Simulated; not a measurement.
Reactions of `N[SiH](Cl)Cl`.

Program: an electronic-structure code. Geometries: PBE0-D4/def2-TZVP. ΔE: electronic, gas phase. CCSD(T)/CBS adds triple-zeta CCSD(T) − MP2 to the extrapolated MP2 energy (def2 sets, frozen cores). This one scheme is used for every species, atoms too. Functionals use def2-TZVPP. Open shells (•) are unrestricted, without spin–orbit coupling. Spin–orbit coupling would lower the free atoms: a little for Cl, Si. For Ge outer-core shells are correlated without core-valence functions, so the limit isn't a true one: a few kJ/mol of doubt a bond, and 10 to 20 or more in all where bonds break to atoms. Scalar relativity is left out up to krypton. Each species was taken in one conformer, which may not be the lowest.

| reaction | r2SCAN-D4 (kJ/mol) | MP2/CBS(def2) (kJ/mol) | ωB97X-V (kJ/mol) | ωB97M-V (kJ/mol) | CCSD(T)/CBS(def2) (kJ/mol) |
| --- | --- | --- | --- | --- | --- |
| `N[SiH](Cl)Cl` + CH₃SH → `CS[SiH](Cl)Cl` + NH₃ | -2 | -6 | 3 | 2 | -1 |
| `N[SiH](Cl)Cl` + `[NH2][GeH2][OH]` → `[NH2][GeH2][O][SiH](N)Cl` + HCl | -38 | -37 | -40 | -41 | -41 |
| `N[SiH](Cl)Cl` + `[OH][GeH3]` → `Cl[SiH](Cl)[O][GeH3]` + NH₃ | -66 | -69 | -66 | -67 | -70 |
| `N[SiH](Cl)Cl` → H• + `[NH][SiH](Cl)Cl`• | 481 | 519 | 497 | 501 | 507 |
| `N[SiH](Cl)Cl` → 2 Cl• + 3 H• + N• + Si• | 2324 | 2385 | 2342 | 2344 | 2331 |
| `N[SiH](Cl)Cl` → `Cl[Si]Cl` + NH₃ | 222 | 230 | 224 | 204 | 212 |
| `N[SiH](Cl)Cl` + `N[SiH2]N` → `N[SiH2]N[SiH](N)Cl` + HCl | 21 | 20 | 19 | 18 | 17 |
| `N[SiH](Cl)Cl` + H• → `[NH][SiH](Cl)Cl`• + H₂ | 31 | 79 | 46 | 47 | 47 |
| `N[SiH](Cl)Cl` + H₂ → dichlorosilane + NH₃ | 52 | 55 | 47 | 50 | 48 |
| `N[SiH](Cl)Cl` + CH₃OH → `CO[SiH](Cl)Cl` + NH₃ | -51 | -52 | -50 | -50 | -51 |

Largest T1 diagnostic: 0.013, for `Cl[Si]Cl`.

Wall-clock times of runs on species here (2 to 14 atoms): PBE0-D4/def2-TZVPP single point (17 runs), 0.05 to 9.5 s each on 2 to 4 threads, plus one NVIDIA H100 GPU for 2 of the runs; PBE0-D4/def2-TZVP vibrational analysis (15 runs), 0.15 s to 8.4 min each on 2 to 4 threads. They ran on various AMD EPYC, Arm Neoverse and Intel Xeon processors (where recorded). Some hosts and some GPUs were shared with other jobs. The program was a development build.
